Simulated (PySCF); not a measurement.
One ligand changed at a time: L-Ag-X. Gas-phase values, no solvent. One relaxed conformer stands for each flexible species; it need not be the lowest. Multiplicities are imposed; where one is given, others were not computed.

The numbers are results of PySCF with B3LYP-D3(BJ)/def2-TZVP // r2SCAN-D4/def2-SVP, not measurements. All candidates: neutral, multiplicity 1. B3LYP has the VWN-RPA correlation part, as in Gaussian. 

```yaml
HOMO: -7.81 eV
HOMO–LUMO gap: 5.20 eV
dipole_moment: 9.29 D
```

**Question.** Name which member has these values.
(A) [Ag(CNH)(CN)]
(B) [Ag(C2H4)(CN)]
(C) [Ag(NH3)(F)]
(D) [Ag(C2H4)(CH3)]

**Answer.** B, [Ag(C2H4)(CN)]. The others give [Ag(NH3)(F)]: -6.77 eV, 5.39 eV, 9.11 D; [Ag(C2H4)(CH3)]: -5.73 eV, 4.05 eV, 4.23 D; [Ag(CNH)(CN)]: -7.68 eV, 5.39 eV, 11.98 D
